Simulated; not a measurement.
Tc, 43 electrons, occupied as [Ar] 3d10 4s2 4p5 4d5 5s2 5p1 (not the ground configuration).

Method: scalar-relativistic Kohn-Sham, PW91, spin-polarised, spherical densities, finite nucleus; open shells are filled with parallel spins first (spin-orbit coupling, left out, can overturn this in heavy ions); Fermi nuclear charge, rms radius 4.4112 fm; computed with a radial shooting solver on a logarithmic mesh with Libxc functionals.

Energy parts (hartree):
| part | energy |
|---|---|
| total | -4284.81615 |
| kinetic | 4424.27929 |
| electron-nucleus | -10315.96732 |
| Hartree | 1735.75246 |
| exchange-correlation | -128.88058 |

Orbitals (lengths in bohr, moments of r in powers of bohr; <r^-3> diverges for s and p1/2):
| orbital | occ. | eigenvalue (hartree) | <r^-3> |
|---|---|---|---|
| 1s up | 1 | -767.2973 | - |
| 1s down | 1 | -767.2901 | - |
| 2s up | 1 | -109.7209 | - |
| 2s down | 1 | -109.6902 | - |
| 2p up | 3 | -98.24287 | 2770 |
| 2p down | 3 | -98.21607 | 2771 |
| 3s up | 1 | -19.33752 | - |
| 3s down | 1 | -19.31477 | - |
| 3p up | 3 | -15.57011 | 468.6 |
| 3p down | 3 | -15.54451 | 468.3 |
| 3d up | 5 | -9.47053 | 62.72 |
| 3d down | 5 | -9.43603 | 62.72 |
| 4s up | 1 | -2.99224 | - |
| 4s down | 1 | -2.81450 | - |
| 4p up | 3 | -1.95078 | 72.01 |
| 4p down | 2 | -1.76677 | 73.19 |
| 4d up | 5 | -0.47438 | 5.732 |
| 4d down | 0 | -0.30546 | 5.360 |
| 5s up | 1 | -0.27988 | - |
| 5s down | 1 | -0.20968 | - |
| 5p up | 1 | -0.10845 | 5.260 |
| 5p down | 0 | -0.06596 | 3.683 |

The highest occupied level is 5p up at -2.951 eV. The configuration is held as typed, so some empty levels lie below it. The spin density at the nucleus is -0.689 e/bohr^3 (1s -0.556, 2s -1.134, 3s 0.727, 4s -3.336, 5s 3.609). Spin moment in Bohr magnetons: 7. The density falls to 0.001 e/bohr^3 at r = 4.97 bohr.

Run time: the run behind this took 0.34 s on one thread (processor not recorded).
